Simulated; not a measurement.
Valence configurations of the plutonium ion Pu2+ (all share [Rn]). Method: scalar-relativistic Kohn-Sham, LDA (Slater exchange, Perdew-Wang correlation), spin-unpolarised, spherical densities, finite nucleus; Fermi nuclear charge, rms radius 5.8948 fm; computed with a radial shooting solver on a logarithmic mesh with Libxc functionals. Energies are relative to 5f6; eigenvalues in eV.

valence,E (eV),e(5f),e(6d),e(7p),e(7s)
5f6,0.000,-15.457,-,-,-
5f5 7s1,2.292,-20.438,-,-,-16.521
5f4 7s2,8.195,-25.961,-,-,-18.084
5f3 6d2 7s1,16.810,-28.204,-18.323,-,-17.958
5f2 7s2 7p2,47.483,-40.806,-,-15.145,-22.445
5f4 6d2,8.617,-22.543,-15.918,-,-
5f4 7s1 7p1,14.166,-27.311,-,-12.858,-18.882
5f2 6d2 7s1 7p1,35.945,-35.576,-21.865,-13.575,-20.184
5f4 7p2,20.251,-28.620,-,-13.465,-
5f3 7s1 7p2,31.522,-34.541,-,-14.328,-21.058

NIST lists [Rn] 5f6 as the ground configuration; this level of theory agrees among the configurations tried. The energies are those of spherical spin-averaged densities, not of single terms.

Time and hardware: 10 timed runs behind this needed 0.13 to 0.14 s of wall time each (median 0.13 s), on one thread (processor not recorded).
